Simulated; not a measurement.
A set of 12 reactions (group exchange), with CCSD(T)/CBS values in kJ/mol:

```csv
reaction,ΔE
`F[SiH2][O][GeH3]` + `[AlH2][Cl]` → `F[SiH2][AlH][Cl]` + `[OH][GeH3]`,141.8
`O[SiH2]/C=C/[SeH]` + `[CH3][InH][Cl]` → `[CH3][In]([Cl])[SeH]` + `C=C[SiH2]O`,-152.3
`CCB(O)OC` + `F[SiH2]N[SiH3]` → `C[SiH2]N[SiH2]F` + `CCB(O)O`,-103.9
`CCC(C)=O` + `CC=C(C)C` → `CC(=O)CCC=C(C)C` + CH₄,-9.4
`[NH2][ZnH]` + `FCCOCF` → `[NH2][Zn][O]CF` + `CCF`,-133.5
`C=CC(C)(F)Cl` + GeH₄ → `C[C](F)(Cl)[GeH3]` + `C=C`,10.8
`C[Si@H]1B[C@@H]1Br` + `C=C=C=N` → `BrC1B[SiH2]1` + `CC=C=C=N`,27.9
`CCCCCCCCCCC` + `CC` → `CCCCCCCC` + `CCCCC`,0.1
`BrC1B[SiH2]1` + CH₄ → `CC1B[SiH2]1` + HBr,-4.9
`CB(O)Br` + `C=C(C)C(=O)OC` → `COB(C)Br` + `C=C(C)C(=O)O`,10.9
`CB(Cl)Cl` + CH₃NH₂ → `CB(Cl)CN` + HCl,80.8
`[Ag][Ag]` + `BrI` → `[Ag][I]` + `[Br][Ag]`,-167.2
```

Gas-phase electronic energies from the program, PBE0-D4/def2-TZVP geometries. CCSD(T)/CBS is the MP2 limit (def2-TZVPP, def2-QZVPP) plus CCSD(T) − MP2 in def2-TZVPP, frozen cores. This one scheme is used for every species. DFT in def2-TZVPP. B3LYP here is the variant with VWN-RPA as its local correlation; programs differ in this. Elements past krypton have def2 core potentials. For Ag, Br, Ge, I, In, Se outer-core shells are correlated without core-valence functions, which leaves a few kJ/mol of doubt a bond. Scalar relativity is left out up to krypton. Each species was taken in one conformer, which may not be the lowest.

Give the mean, mean absolute and largest difference (level minus CCSD(T)/CBS, kJ/mol) for: r2SCAN-D4, PBE0-D4, B3LYP-D4, ωB97X-V, ωB97M-V, B2PLYP, PBE, r2SCAN, HF/def2-TZVPP, MP2/def2-TZVPP, SCS-MP2/def2-TZVPP, CCSD(T)/def2-TZVPP, MP2/def2-QZVPP, HF/CBS(def2). (Best estimate.)

Computed: 
```json
{"level": "r2SCAN-D4", "mean": "2.4", "mean absolute": "3.8", "largest": "9.4"}
{"level": "PBE0-D4", "mean": "0.7", "mean absolute": "4.7", "largest": "-19.0"}
{"level": "B3LYP-D4", "mean": "4.3", "mean absolute": "5.5", "largest": "20.3"}
{"level": "ωB97X-V", "mean": "-0.5", "mean absolute": "6.4", "largest": "-35.0"}
{"level": "ωB97M-V", "mean": "0.3", "mean absolute": "5.0", "largest": "-26.9"}
{"level": "B2PLYP", "mean": "2.8", "mean absolute": "3.9", "largest": "6.1"}
{"level": "PBE", "mean": "3.6", "mean absolute": "10.5", "largest": "33.8"}
{"level": "r2SCAN", "mean": "2.3", "mean absolute": "4.3", "largest": "9.1"}
{"level": "HF/def2-TZVPP", "mean": "-3.8", "mean absolute": "15.8", "largest": "-90.5"}
{"level": "MP2/def2-TZVPP", "mean": "1.2", "mean absolute": "3.7", "largest": "9.7"}
{"level": "SCS-MP2/def2-TZVPP", "mean": "2.2", "mean absolute": "4.0", "largest": "11.2"}
{"level": "CCSD(T)/def2-TZVPP", "mean": "0.9", "mean absolute": "3.0", "largest": "-10.2"}
{"level": "MP2/def2-QZVPP", "mean": "0.8", "mean absolute": "3.0", "largest": "9.8"}
{"level": "HF/CBS(def2)", "mean": "-3.7", "mean absolute": "15.6", "largest": "-89.4"}
```

The largest T1 diagnostic in the set is 0.016, for `C=C=C=N` (customary mark 0.02).

CCSD(T)/CBS is a level of theory with its own doubt, and the functionals carry their triple-zeta basis error, so these figures describe this set and don't rank the functionals.

Wall-clock times of runs on species here (2 to 35 atoms): PBE0-D4/def2-TZVPP single point (46 runs), 0.2 to 22 s each on 2 to 11 threads, plus one NVIDIA H100 GPU for 6 of the runs; r2SCAN-D4/def2-TZVPP single point (46 runs), 0.6 to 20 s each on 2 to 11 threads, plus one NVIDIA H100 GPU for 6 of the runs; B97M-V/def2-TZVPP single point (38 runs), 0.7 to 26 s each on 2 to 11 threads, plus one NVIDIA H100 GPU for 4 of the runs; CCSD(T)/def2-QZVPP single point (13 runs), 0.95 s to 4.8 min each on 2 to 4 threads, plus one NVIDIA H100 GPU for 3 of the runs; PBE0-D4/def2-TZVP relaxation (46 runs), 0.65 to 90 s each on 2 to 11 threads, plus one NVIDIA H100 GPU for 9 of the runs; PBE0-D4/def2-TZVP vibrational analysis (34 runs), 1.5 s to 5.2 min each on 2 to 4 threads, plus one NVIDIA H100 GPU for 2 of the runs. They ran on various AMD EPYC, Arm Neoverse and Intel Xeon processors (where recorded). Some hosts and some GPUs were shared with other jobs. The program was a development build.
